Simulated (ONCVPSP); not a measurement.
# Scattering properties, ONCV potential for silicon

Si (Z = 14), optimised norm-conserving Vanderbilt (ONCV), made with ONCVPSP 4.0.1 (LDA (Perdew-Wang 92), non-relativistic). Core [Ne], reference 3s2 3p2. Waves: 3s: rc 1.65 bohr, ncon 4, nbas 9, qcut 3.1 1/bohr, local; 3p: rc 2.10 bohr, ncon 4, nbas 7, qcut 3.2 1/bohr, 2 projectors, debl 1 Ha. Local part: the s channel. Core correction: Teter function, fcfact 5.25, rcfact 1.65.

The phase is arctan(r·R′/R) of the radial function R(r), unwrapped; energies in Ha, scanned from -2 to 5 Ha. A pole is an energy at which the radial function vanishes at the test radius. The pseudo phase is shifted by a multiple of π to meet the all-electron one at the reference energy, and phase errors are pseudo minus all-electron; the curves can meet again beyond the range given. Levels narrower than the energy grid can be missing from the lists of poles.

| channel | radius (bohr) | reference energy (Ha) | poles, all-electron | poles, pseudo | unbroken range about the reference energy with phases within 0.05 rad | phase error 1 Ha above the reference energy (rad) |
| --- | --- | --- | --- | --- | --- | --- |
| s | 1.67 | -0.40 | 2.35 | 1.82 | below 1.7 | -0.017 |
| p | 2.13 | -0.15 | 1.15 | 1.15 | below 2.7 | +0.000 |

Phases in the s channel:

```json
{"E (Ha)": "-1.98", "all-electron": "0.951", "pseudo": "0.930"}
{"E (Ha)": "-1.80", "all-electron": "0.879", "pseudo": "0.857"}
{"E (Ha)": "-1.62", "all-electron": "0.787", "pseudo": "0.764"}
{"E (Ha)": "-1.44", "all-electron": "0.667", "pseudo": "0.645"}
{"E (Ha)": "-1.26", "all-electron": "0.510", "pseudo": "0.489"}
{"E (Ha)": "-1.08", "all-electron": "0.306", "pseudo": "0.288"}
{"E (Ha)": "-0.90", "all-electron": "0.055", "pseudo": "0.043"}
{"E (Ha)": "-0.72", "all-electron": "-0.222", "pseudo": "-0.227"}
{"E (Ha)": "-0.54", "all-electron": "-0.487", "pseudo": "-0.488"}
{"E (Ha)": "-0.36", "all-electron": "-0.712", "pseudo": "-0.712"}
{"E (Ha)": "-0.18", "all-electron": "-0.888", "pseudo": "-0.890"}
{"E (Ha)": "0.00", "all-electron": "-1.023", "pseudo": "-1.028"}
{"E (Ha)": "0.18", "all-electron": "-1.127", "pseudo": "-1.135"}
{"E (Ha)": "0.36", "all-electron": "-1.207", "pseudo": "-1.219"}
{"E (Ha)": "0.54", "all-electron": "-1.272", "pseudo": "-1.287"}
{"E (Ha)": "0.72", "all-electron": "-1.324", "pseudo": "-1.343"}
{"E (Ha)": "0.90", "all-electron": "-1.367", "pseudo": "-1.391"}
{"E (Ha)": "1.08", "all-electron": "-1.404", "pseudo": "-1.433"}
{"E (Ha)": "1.26", "all-electron": "-1.436", "pseudo": "-1.470"}
{"E (Ha)": "1.44", "all-electron": "-1.464", "pseudo": "-1.504"}
{"E (Ha)": "1.62", "all-electron": "-1.489", "pseudo": "-1.536"}
{"E (Ha)": "1.80", "all-electron": "-1.511", "pseudo": "-1.567"}
{"E (Ha)": "1.98", "all-electron": "-1.532", "pseudo": "-1.599"}
{"E (Ha)": "2.16", "all-electron": "-1.552", "pseudo": "-1.632"}
{"E (Ha)": "2.34", "all-electron": "-1.570", "pseudo": "-1.668"}
{"E (Ha)": "2.52", "all-electron": "-1.587", "pseudo": "-1.709"}
{"E (Ha)": "2.70", "all-electron": "-1.605", "pseudo": "-1.758"}
{"E (Ha)": "2.88", "all-electron": "-1.622", "pseudo": "-1.821"}
{"E (Ha)": "3.06", "all-electron": "-1.639", "pseudo": "-1.907"}
{"E (Ha)": "3.24", "all-electron": "-1.656", "pseudo": "-2.035"}
{"E (Ha)": "3.42", "all-electron": "-1.674", "pseudo": "-2.251"}
{"E (Ha)": "3.60", "all-electron": "-1.693", "pseudo": "-2.640"}
{"E (Ha)": "3.78", "all-electron": "-1.713", "pseudo": "-3.239"}
{"E (Ha)": "3.96", "all-electron": "-1.735", "pseudo": "-3.768"}
{"E (Ha)": "4.14", "all-electron": "-1.759", "pseudo": "-4.074"}
{"E (Ha)": "4.32", "all-electron": "-1.786", "pseudo": "-4.245"}
{"E (Ha)": "4.50", "all-electron": "-1.818", "pseudo": "-4.350"}
{"E (Ha)": "4.68", "all-electron": "-1.856", "pseudo": "-4.421"}
{"E (Ha)": "4.86", "all-electron": "-1.901", "pseudo": "-4.472"}
```

Timing: the ONCVPSP run behind this took 2.3 s on one thread (processor not recorded).
